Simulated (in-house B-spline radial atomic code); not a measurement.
## Ionising neutral nobelium with different functionals

Computed with a B-spline radial code for spherical atoms: scalar-relativistic (spin-free X2C) Hamiltonian, Fermi nucleus of rms radius 5.89892 fm, spin-polarised at highest spin, spherical fractional occupations for the functionals, and exact exchange of hybrids averaged over the configuration. The ionisation energy is the difference of two self-consistent energies, [Rn] 5f14 7s2 → [Rn] 5f14 7s1, without Breit or QED terms; ε is the level of the shell that loses the electron (its least bound occupied spin orbital). There is no spin-orbit coupling in this Hamiltonian.

```tsv
method	rung	ΔSCF (eV)	-ε(7s) (eV)
PBE0	global hybrid	6.47	4.65
B3LYP	global hybrid	6.73	4.61
TPSSh	global hybrid	6.39	4.24
BHandHLYP	global hybrid	6.43	5.13
r2SCAN0	global hybrid	6.35	4.73
B97-1	global hybrid	6.74	4.50
HSE06	range-separated hybrid	6.49	4.34
wB97X	range-separated hybrid	6.79	6.50
CAM-B3LYP	range-separated hybrid	6.65	5.64
LC-wPBE	range-separated hybrid	6.25	6.43
```

(1) Among the functionals, which spreads more, the ΔSCF values or the orbital energies?

(2) How do they compare with the NIST value?

Results:

(1) The orbital energies: ΔSCF values span about 0.54 eV and the orbital energies 2.26 eV; here energy differences depend much less on the functional than eigenvalues do.

(2) NIST lists 6.626 eV (measured, ground level to ground level). Errors run from -0.37 to +0.16 eV; CAM-B3LYP is closest (+0.02 eV), but part of that can be cancellation, since the calculations leave out Breit-QED terms.

Timing: 10 timed runs behind this took 0.9 to 7.2 s of wall time each (median 1.1 s), on one thread (processor not recorded).
